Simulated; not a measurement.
Reactions of `[NH2][Y]([OH])[F]`.

Computed with an electronic-structure code on PBE0-D4/def2-TZVP structures; ΔE is electronic, products minus reactants. CBS: MP2 limit from def2 TZ/QZ plus the TZ coupled-cluster correction, frozen cores. This one scheme is used for every species. Functionals use def2-TZVPP. def2 core potentials past Kr. For Br, In, Y outer-core shells are correlated without core-valence functions, which leaves a few kJ/mol of doubt a bond. Scalar relativity is left out up to krypton. Each species was taken in one conformer, which may not be the lowest.

```
                                                                             reaction  HF/CBS(def2) (kJ/mol)  ωB97X-V (kJ/mol)
                              `[NH2][Y]([OH])[F]` + NH₃ → `[NH2][Y]([NH2])[OH]` + H–F                    149               146
        `[NH2][Y]([OH])[F]` + `CB(N)O[SiH3]` → `[NH2][Y]([NH2])[OH]` + `CB(F)O[SiH3]`                     90               101
                                 `[NH2][Y]([OH])[F]` + H₂O → `[OH][Y]([OH])[F]` + NH₃                    -82               -79
                                 `[NH2][Y]([OH])[F]` + H–F → `[NH2][Y]([F])[F]` + H₂O                    -63               -60
                               `[NH2][Y]([OH])[F]` + H₂O → `[NH2][Y]([OH])[OH]` + H–F                     65                63
                           `[NH2][Y]([OH])[F]` + `CNC` → `C[N](C)[Y]([NH2])[F]` + H₂O                    101                87
`[NH2][Y]([OH])[F]` + `[OH][In]([F])[Br]` → `[OH][Y]([OH])[F]` + `[NH2][In]([F])[Br]`                    -69               -68
                               `[NH2][Y]([OH])[F]` + NH₃ → `[NH2][Y]([NH2])[F]` + H₂O                     84                82
```

(1) Give the CCSD(T)/CBS values in the same order. (Best estimate.)

Largest T1 diagnostic: 0.014, for `[OH][Y]([OH])[F]`.

Results:

(1) The calculation gave: 135, 97, -75, -55, 56, 78, -68, 77 kJ/mol.

Wall times of runs on species here (2 to 14 atoms): PBE0-D4/def2-TZVPP single point (15 runs), 0.15 to 3.9 s each on 2 to 4 threads, plus one NVIDIA H100 GPU for one of the runs; PBE0-D4/def2-TZVP vibrational analysis (14 runs), 0.8 s to 2.8 min each on 2 to 4 threads. They ran on AMD EPYC 7R13 or Arm Neoverse V1 (where recorded). Some hosts and some GPUs were shared, so the times are rough. The program was a development build.
